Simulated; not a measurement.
Program: an electronic-structure code. Geometries: PBE0-D4/def2-TZVP. ΔE: electronic, gas phase. CCSD(T)/CBS is the MP2 limit (def2-TZVPP, def2-QZVPP) plus CCSD(T) − MP2 in def2-TZVPP, frozen cores. DFT in def2-TZVPP. B3LYP here is the variant with VWN-RPA as its local correlation; programs differ in this. One conformer a species, not always the lowest.

Reaction (cleavage of the Si–B bond): `OC1(F)NB1[SiH3]` + `OC(O)=S` → `OC(=S)O[SiH3]` + `OC1(F)BN1`

Question: Is it downhill or uphill in electronic energy at CCSD(T)/CBS, and by how much? (An estimate is asked.)

Answer: the program gave: Downhill: ΔE = -96.2 kJ/mol.

Question: What do these levels give: PBE-D4, r2SCAN-D4, PBE0-D4, r2SCAN, B3LYP, HF/def2-TZVPP, MP2/def2-TZVPP, SCS-MP2/def2-TZVPP, CCSD(T)/def2-TZVPP, MP2/def2-QZVPP, SCS-MP2/def2-QZVPP, MP2/CBS(def2)? (Estimate.)

Answer: the program gave: PBE-D4 -76.2, r2SCAN-D4 -88.8, PBE0-D4 -82.0, r2SCAN -88.5, B3LYP -90.0, HF/def2-TZVPP -108.0, MP2/def2-TZVPP -101.6, SCS-MP2/def2-TZVPP -102.3, CCSD(T)/def2-TZVPP -93.7, MP2/def2-QZVPP -103.6, SCS-MP2/def2-QZVPP -104.0, MP2/CBS(def2) -104.1 kJ/mol.

Largest T1 diagnostic among the species: 0.016.

The D4 term adds −4.4 kJ/mol with B3LYP and −2.0 kJ/mol with PBE0; it sums over pairs of atoms, weighted by their polarisabilities, and B3LYP, whose exchange is more repulsive, gets the larger term. In def2-TZVPP, CCSD(T) changes the Hartree–Fock value by +14.2 kJ/mol (the triples alone add +1.1 kJ/mol) and MP2 changes it by +6.4 kJ/mol. From PBE to PBE0 (25 % exact exchange), in def2-TZVPP and without D4, ΔE moves by −6.4 kJ/mol.

Wall times of runs on species here (6 to 11 atoms): PBE-D4/def2-TZVPP single point (4 runs), 1.1 to 3.2 s each; r2SCAN-D4/def2-TZVPP single point (4 runs), 1.9 to 5.5 s each; PBE0-D4/def2-TZVP relaxation (4 runs), 9 to 54 s each; CCSD(T)/def2-TZVPP single point (4 runs), 15 s to 3.2 min each. They ran on 2 to 4 threads of various AMD EPYC, Arm Neoverse and Intel Xeon processors. The hosts were shared, so the times are rough. The program was a development build.
